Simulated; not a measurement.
```yaml
crystal:
  periodic: [false, false, false]
  atoms:
    - {symbol: F, position_ang: [0.625703, -1.619322, 2.058641]}
    - {symbol: C, position_ang: [0.329373, -0.811595, 1.036212]}
    - {symbol: C, position_ang: [1.308778, 0.024476, 0.535780]}
    - {symbol: C, position_ang: [0.982804, 0.855439, -0.525324]}
    - {symbol: C, position_ang: [-0.290709, 0.851815, -1.073851]}
    - {symbol: C, position_ang: [-1.232000, -0.004167, -0.535406]}
    - {symbol: F, position_ang: [-2.464544, -0.020971, -1.051303]}
    - {symbol: C, position_ang: [-0.952018, -0.848893, 0.521278]}
    - {symbol: H, position_ang: [2.297893, 0.016019, 0.974472]}
    - {symbol: H, position_ang: [1.736031, 1.518923, -0.932811]}
    - {symbol: H, position_ang: [-0.560086, 1.494328, -1.901790]}
    - {symbol: H, position_ang: [-1.704124, -1.511354, 0.928100]}
basis:
  gaussian: {orbitals: aug-pcseg-2}
magnetization: {spin_polarized: true, initial_magnetization: 1}
hamiltonian: {xc: {name: LC-wPBE}}
```

```sh
$ dft run in.yaml --threads 2 --pin off --events-out ev --progress --plain --max-ram 22528MiB --backend cuda --devices 0, --max-vram 18GiB
```

**Question.** How does the program answer? (Estimate.)

**Answer.** Computed: The program refused the input.
```
Error: a molecule whose nuclei and cores have a total charge of 58 cannot have a net charge of 0 together with 1 unpaired electrons
```
